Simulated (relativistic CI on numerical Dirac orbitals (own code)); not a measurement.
**Calculated levels, U VI**

Computed by Dirac-Coulomb-Breit CI, orbitals from a KLI potential per configuration, QED by a radiative potential, valence Slater integrals scaled by 0.85, P86 correlation energy added to each configuration (own radial code, finite nucleus).

Configurations in the expansion (outside the closed core [Xe] 4f14 5d10): 5f.6s2.6p6, 6s2.6p6.6d, 6s2.6p6.7s, 5f.6s2.6p5.6d, 5f2.6s2.6p5, 6s2.6p6.5g, 6s2.6p6.7p, 5f.6s2.6p5.6f, 6s2.6p6.7d, 6s2.6p6.8s, 6s2.6p6.6f, 5f.6s2.6p5.7s, 5f.6s.6p6.6d, 6s2.6p6.8p. Double excitations out of closed p, d and f shells are left out; levels of such configurations are missing from the list, as are those of other unlisted configurations, and high levels can miss mixing partners.

The lowest level is 5f.6s2.6p6 2F°_5/2, with 99 % of that term; Hund's rules for 5f.6s2.6p6 give 2F° with J = 5/2, in agreement.

| No. | Configuration | Term | J | E (cm⁻¹) | % | Next component (%) | Lifetime (s) | jj configuration (%) |
| --- | --- | --- | --- | --- | --- | --- | --- | --- |
| 1 | 5f.6s2.6p6 | 2F° | 5/2 | 0.0 | 99 | 1 5f2.6s2.6p5 2F° |  | 5f5/2 (99) |
| 2 | 5f.6s2.6p6 | 2F° | 7/2 | 7118.9 | 99 | 1 5f2.6s2.6p5 2F° | 2.40e-01 | 5f7/2 (99) |
| 3 | 6s2.6p6.6d | 2D | 3/2 | 88158.3 | 98 | 2 5f.6s2.6p5.6d 2D | 2.32e-09 | 6d3/2 (98) |
| 4 | 6s2.6p6.6d | 2D | 5/2 | 96820.4 | 98 | 2 5f.6s2.6p5.6d 2D | 2.09e-09 | 6d5/2 (98) |
| 5 | 5f2.6s2.6p5 | 4G° | 5/2 | 106428.6 | 90 | 7 2F° | 1.93e-03 | 5f5/2^2 6p3/2^3 (88) |
| 6 | 5f2.6s2.6p5 | 4G° | 7/2 | 110579.6 | 77 | 12 4H° | 9.50e-03 | 5f5/2^2 6p3/2^3 (57) |
| 7 | 5f2.6s2.6p5 | 4G° | 9/2 | 115653.4 | 69 | 20 4H° | 4.05e-02 | 5f5/2 5f7/2 6p3/2^3 (81) |
| 8 | 5f2.6s2.6p5 | 4I° | 11/2 | 116871.1 | 43 | 42 2I° |  | 5f5/2^2 6p3/2^3 (94) |
| 9 | 5f2.6s2.6p5 | 4D° | 3/2 | 117452.9 | 53 | 29 4F° | 2.44e-03 | 5f5/2^2 6p3/2^3 (83) |
| 10 | 5f2.6s2.6p5 | 4F° | 5/2 | 118480.6 | 44 | 33 4D° | 1.15e-03 | 5f5/2^2 6p3/2^3 (57) |
| 11 | 5f2.6s2.6p5 | 4D° | 1/2 | 119668.7 | 92 | 6 2P° | 1.49e-03 | 5f5/2^2 6p3/2^3 (64) |
| 12 | 5f2.6s2.6p5 | 4I° | 13/2 | 119676.9 | 75 | 20 2I° | 1.65e+00 | 5f5/2 5f7/2 6p3/2^3 (99) |
| 13 | 5f2.6s2.6p5 | 4D° | 7/2 | 119841.3 | 30 | 24 4F° | 2.93e-04 | 5f5/2 5f7/2 6p3/2^3 (72) |
| 14 | 5f2.6s2.6p5 | 2H° | 9/2 | 120110.7 | 31 | 21 2G° | 1.43e-02 | 5f5/2^2 6p3/2^3 (84) |
| 15 | 5f2.6s2.6p5 | 4G° | 11/2 | 120803.3 | 68 | 17 4H° | 2.85e-01 | 5f5/2 5f7/2 6p3/2^3 (64) |
| 16 | 5f2.6s2.6p5 | 2F° | 5/2 | 122206.8 | 44 | 24 4D° | 5.25e-05 | 5f5/2 5f7/2 6p3/2^3 (80) |
| 17 | 5f2.6s2.6p5 | 4I° | 15/2 | 122365.6 | 97 | 3 2K° | 2.17e+00 | 5f7/2^2 6p3/2^3 (72) |
| 18 | 5f2.6s2.6p5 | 4F° | 7/2 | 123506.8 | 33 | 27 4G° | 2.09e-04 | 5f5/2 5f7/2 6p3/2^3 (73) |
| 19 | 5f2.6s2.6p5 | 4F° | 9/2 | 126100.1 | 41 | 27 2H° | 8.38e-03 | 5f5/2 5f7/2 6p3/2^3 (90) |
| 20 | 5f2.6s2.6p5 | 2G° | 7/2 | 127889.7 | 39 | 21 4H° | 6.64e-04 | 5f5/2^2 6p3/2^3 (72) |
| 21 | 5f2.6s2.6p5 | 4H° | 11/2 | 128110.9 | 31 | 31 2I° | 2.57e-02 | 5f5/2 5f7/2 6p3/2^3 (94) |
| 22 | 5f2.6s2.6p5 | 2D° | 3/2 | 128899.1 | 40 | 31 4D° | 7.31e-05 | 5f5/2 5f7/2 6p3/2^3 (79) |
| 23 | 5f2.6s2.6p5 | 2H° | 11/2 | 129146.6 | 71 | 10 4I° | 1.51e-03 | 5f7/2^2 6p3/2^3 (50) |
| 24 | 5f2.6s2.6p5 | 4G° | 9/2 | 130181.7 | 37 | 35 2G° | 1.07e-03 | 5f5/2 5f7/2 6p3/2^3 (70) |
| 25 | 5f2.6s2.6p5 | 4P° | 5/2 | 130762.9 | 50 | 30 2F° | 7.14e-05 | 5f5/2 5f7/2 6p3/2^3 (68) |
| 26 | 5f2.6s2.6p5 | 2G° | 7/2 | 131022.0 | 58 | 12 4H° | 1.18e-04 | 5f5/2 5f7/2 6p3/2^3 (85) |
| 27 | 5f2.6s2.6p5 | 2G° | 9/2 | 133089.6 | 48 | 18 4F° | 1.12e-02 | 5f7/2^2 6p3/2^3 (61) |
| 28 | 5f2.6s2.6p5 | 4H° | 13/2 | 133428.7 | 65 | 34 2I° | 7.11e-02 | 5f7/2^2 6p3/2^3 (78) |
| 29 | 5f2.6s2.6p5 | 2P° | 3/2 | 134448.1 | 34 | 32 4P° | 8.91e-05 | 5f5/2 5f7/2 6p3/2^3 (56) |
| 30 | 5f2.6s2.6p5 | 4G° | 11/2 | 135750.8 | 58 | 32 2H° | 3.95e-02 | 5f7/2^2 6p3/2^3 (64) |
| 31 | 5f2.6s2.6p5 | 2K° | 15/2 | 135957.7 | 97 | 3 4I° | 2.02e-01 | 5f5/2 5f7/2 6p3/2^3 (72) |
| 32 | 5f2.6s2.6p5 | 2F° | 5/2 | 136350.7 | 45 | 19 2D° | 3.52e-06 | 5f5/2 5f7/2 6p3/2^3 (62) |
| 33 | 5f2.6s2.6p5 | 2D° | 5/2 | 138592.5 | 35 | 28 4P° | 2.15e-05 | 5f7/2^2 6p3/2^3 (84) |
| 34 | 5f2.6s2.6p5 | 2H° | 9/2 | 138953.7 | 80 | 9 4G° | 1.14e-04 | 5f5/2 5f7/2 6p3/2^3 (55) |
| 35 | 5f2.6s2.6p5 | 4D° | 7/2 | 139230.3 | 31 | 25 2G° | 9.84e-06 | 5f7/2^2 6p3/2^3 (61) |
| 36 | 5f2.6s2.6p5 | 2P° | 1/2 | 141082.9 | 43 | 32 4P° | 4.41e-05 | 5f5/2 5f7/2 6p3/2^3 (84) |
| 37 | 5f2.6s2.6p5 | 4P° | 3/2 | 141546.3 | 29 | 26 2D° | 2.75e-05 | 5f5/2 5f7/2 6p3/2^3 (53) |
| 38 | 5f2.6s2.6p5 | 2F° | 7/2 | 142127.4 | 72 | 15 4D° | 1.28e-05 | 5f5/2 5f7/2 6p3/2^3 (62) |
| 39 | 5f2.6s2.6p5 | 2D° | 5/2 | 143188.1 | 46 | 29 2F° | 5.68e-06 | 5f5/2 5f7/2 6p3/2^3 (67) |
| 40 | 6s2.6p6.7s | 2S | 1/2 | 143518.2 | 99 | 1 5f.6s2.6p5.6d 2S | 1.09e-04 | 7s (99) |
| 41 | 5f2.6s2.6p5 | 2G° | 9/2 | 143558.7 | 60 | 21 2H° | 6.71e-05 | 5f7/2^2 6p3/2^3 (48) |
| 42 | 5f2.6s2.6p5 | 2P° | 1/2 | 148118.8 | 68 | 19 4P° | 1.00e-04 | 5f7/2^2 6p3/2^3 (56) |
| 43 | 5f2.6s2.6p5 | 2I° | 13/2 | 148763.4 | 60 | 39 2K° | 4.92e-02 | 5f5/2 5f7/2 6p3/2^3 (78) |
| 44 | 5f2.6s2.6p5 | 2D° | 3/2 | 149111.7 | 75 | 20 4D° | 6.65e-06 | 5f5/2 5f7/2 6p3/2^3 (57) |
| 45 | 5f2.6s2.6p5 | 2H° | 11/2 | 150238.6 | 47 | 45 2I° | 1.86e-04 | 5f5/2 5f7/2 6p3/2^3 (52) |

Energies count from the lowest computed level; ° marks odd parity; lifetimes are radiative, by E1, M1, E2 decay to levels of this space only; some are left blank where a channel outside the calculation adds to the decay or the decay crosses a small, uncertain gap. Filled j subshells are mostly left out of the jj labels.

The mean weight of the leading LS term, summed over parents, in these 45 levels is 60 %, and that of the leading jj configuration (from the same eigenvectors) 74 %, so jj coupling describes them better and the LS labels are nominal.

At this charge configurations can still be misplaced by up to about 7 % of their energy. Levels and lines within the n = 5 or 6 shells can be off by up to 10 % or somewhat more, and those that change n by about 2 %, since core polarisation is missing. 6 of the 6 excited levels that our extract of the measured tables holds in this range could be paired (the sources list more); they are missed by 2147 cm⁻¹ on average and 3690 at most, and levels without a partner can miss by more. Levels that differ in their count of f electrons can be misplaced by several ten thousand cm⁻¹, since the correlation energy of f electrons is missing or only estimated; rates across such gaps can be off by orders of magnitude.

LS names give the leading component of a level, which can be under half, so a name can repeat, a term be missing and a line seem to break the LS rules.

Cost: the run behind this took 2.4 s of wall time on one thread of Intel Xeon Platinum 8488C (Sapphire Rapids). The host was shared with other jobs, which can slow a run.
